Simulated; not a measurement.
The numbers below are computed, except where a source is named.
Q: The rutherfordium ion Rf4+, [Rn] 5f14. Level of theory: non-relativistic Kohn-Sham, PBE, spin-polarised, spherical densities, point nucleus (a radial shooting solver on a logarithmic mesh with Libxc functionals). Every spin shell is full or empty, so the densities are truly spherical. Functionals are evaluated on that one density, not self-consistently. Rank these orbital-free kinetic functionals by their error against the exact value of the orbitals, and give that value: Thomas-Fermi, von Weizsacker, TF + vW, TF + vW/5, LC94, APBEK, revAPBEK, Perdew 92, Thakkar, Pearson, LKT, PG1, DePristo-Kress, Ernzerhof.

A: Exact: 34333.0 hartree. From best to worst, with 100 (|E| - |E exact|)/|E exact| (equal figures are ties): LC94 +0.04, APBEK +0.06, revAPBEK +0.18, DePristo-Kress -0.19, Ernzerhof -0.45, Perdew 92 -0.62, Pearson -0.75, Thakkar -0.84, TF + vW/5 +2.25, Thomas-Fermi -4.23, PG1 +11.22, LKT +14.43, TF + vW +28.17, von Weizsacker -67.60.

The run behind this took 0.3 s of wall time on one thread of Arm Neoverse V2. The host was shared with other jobs.
